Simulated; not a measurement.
The numbers below are computed, except where a source is named.
Neutral tellurium, configuration [Kr] 4d10 5s1.75 5p4 6p0.25 (fractional occupations, a model configuration). Level of theory: Dirac Kohn-Sham, B86b exchange with PBE correlation, spin-unpolarised, spherical densities, finite nucleus; open shells are shared between the two j in proportion to 2j + 1; Fermi nuclear charge, rms radius 4.7423 fm (a radial shooting solver on a logarithmic mesh with Libxc functionals).

Normalised radial functions P(r) = r R(r) (large component), r in bohr:

```
   r/bohr * 5p1/2, o 6p1/2 (the largest magnitude, 0.702, reaches the edge; | marks zero, & curves that meet)
  0.00136                             &
 0.001934                             &
 0.002728                             &
 0.003879                             &
 0.005471                             &
 0.007718                             o*
  0.01097                             o*
  0.01548                             o *
  0.02201                             o  *
  0.03105                             |o  *
   0.0438                             |o   *
  0.06227                             |o   *
  0.08784                             |o  *
   0.1249                            *o
   0.1762                       *    o|
   0.2485                     *      o|
   0.3534                            *o
   0.4985                             |o        *
   0.7088                             | o        *
   0.9998                            *o
     1.41           *              o  |
    2.005  *                       o  |
    2.829      *                     o|
    4.022                 *           |  o
    5.673                         *   |      o
    8.003                            *|         o
    11.38                             *           o
    16.05                             *        o
    22.82                             *   o
    32.19                             *o
    45.41                             &
```

5p1/2: eigenvalue -7.923 eV, 3 radial nodes at r = 0.118, 0.363, 0.974 bohr, <r> = 2.53 bohr, 90 % of the charge inside 3.80 bohr. 6p1/2: eigenvalue -0.519 eV, 4 radial nodes at r = 0.118, 0.362, 0.962, 3.21 bohr, <r> = 12.6 bohr, 90 % of the charge inside 18.6 bohr.

Timing: the run behind this took 0.3 s on one thread (processor not recorded).
